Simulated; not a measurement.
The gradient vanishes at this geometry of SrH2.

```xyz
3

Sr     0.0000     0.0000     0.0000
H      0.0000     0.0000     2.2651
H      0.0000     0.0000    -2.2651
```
Charge 0, spin multiplicity 1.

**Question.** Minimum or saddle, according to Hartree-Fock/def2-TZVP with def2 ECPs, restricted?

**Answer.** Saddle of order 2, 125i, 125i cm⁻¹. Modes (cm⁻¹): 125i, 125i, 1100, 1216. The lowest imaginary mode moves mainly H2, H3. Stepping along it and relaxing lowers the energy by 0.38 kcal/mol: the bonds are kept, in a shape that is bent, 144° (that point against this one: sorted bond angles differing by up to 36°), and the point group is then C2v (minimum).
